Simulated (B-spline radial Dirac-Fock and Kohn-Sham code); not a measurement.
**Fr⁶⁺: non-radiative channels of the M2 vacancy**

System: the Fr⁶⁺ ion, configuration [Xe] 4f14 5d10 6s2 6p1.

Model: a relativistic independent-particle model: LDA orbitals of the hole state, radiative multipoles to third order, Auger rates from the Coulomb interaction with a continuum orbital, Dirac-Fock energies. Program: a B-spline atomic structure program. Kinetic energies are configuration averages from the vacuum level; the two-hole energies are estimated from single-hole states.

| transition | kinetic energy (eV) | width (meV) | share (%) |
| --- | --- | --- | --- |
| M2-M4N2 | 52.52 | 820 | 6.0 |
| M2-M5N2 | 187.1 | 912 | 6.7 |
| M2-M4N3 | 223.6 | 667 | 4.9 |
| M2-M3N6 | 275.4 | 485 | 3.6 |
| M2-M3N7 | 283.9 | 418 | 3.1 |
| M2-M4N4 | 462.3 | 286 | 2.1 |
| M2-M4N5 | 492.8 | 397 | 2.9 |
| M2-M4N6 | 808.6 | 2560 | 18.7 |
| M2-M4N7 | 814.6 | 4000 | 29.3 |
| M2-N2N5 | 2622.5 | 229 | 1.7 |

Coster-Kronig rates are the weakest part of this model and often come out 1.5 to 2.5 times too large. The listed channels hold 79 % of the non-radiative rate. Summed by principal shells, of 13.7 eV in all: MMN 80.6 %, MNN 9.2 %, MMO 7.3 %, MNO 2.1 %, MMP 0.5 %.

Values without a named source are computed, but for edge energies of neutral atoms, which are taken from tables.
